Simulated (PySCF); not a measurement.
C4H4F2O2, SMILES C1(C(F)F)OC(=C)O1. Heavy atoms are numbered as in [CH2:1]=[C:2]1[O:3][CH:4]([CH:5]([F:6])[F:7])[O:8]1. Hydrogens are named by the atom that carries them.

The structure is a stationary point at B3LYP-D3(BJ)/def2-SVP. The structure was generated by enumeration, and PubChem lists no compound with its InChIKey, so it may never have been made. One conformer was computed; it need not be the lowest.

Level of theory: PySCF with ωB97X/def2-TZVP.

ESP charges are fitted to the potential on shells at 1.4 to 2.0 van der Waals radii. Atomic charges (e), one atom of each kind:

| atom | IAO | meta-Löwdin | Mulliken | Löwdin | ESP fit |
|---|---|---|---|---|---|
| C1 (CH2) | -0.47 | -0.41 | -0.35 | -0.25 | -0.91 |
| C2 | 0.42 | 0.41 | 0.28 | -0.38 | 0.62 |
| O3 | -0.38 | -0.37 | -0.31 | 0.25 | -0.35 |
| C4 (CH) | 0.28 | 0.30 | 0.23 | -0.31 | 0.24 |
| C5 (CH) | 0.45 | 0.46 | 0.29 | -0.45 | 0.17 |
| F6 | -0.30 | -0.29 | -0.19 | 0.17 | -0.16 |
| H on C1 | 0.18 | 0.15 | 0.16 | 0.14 | 0.31 |
| H on C4 | 0.16 | 0.13 | 0.14 | 0.15 | 0.15 |
| H on C5 | 0.15 | 0.12 | 0.10 | 0.13 | 0.15 |

Give the Mayer and Wiberg (Löwdin basis) orders of the bonds. (An estimate is asked for; the answer gives what the named calculation found.)


| bond | Mayer | Wiberg |
|---|---|---|
| C1–C2 | 1.77 | 2.12 |
| C2–O3 | 1.06 | 1.48 |
| O3–C4 | 0.98 | 1.37 |
| C4–C5 | 0.97 | 1.15 |
| C5–F6 | 1.08 | 1.74 |
| C5–F7 | 1.08 | 1.74 |
| C2–O8 | 1.06 | 1.48 |
| C4–O8 | 0.98 | 1.37 |
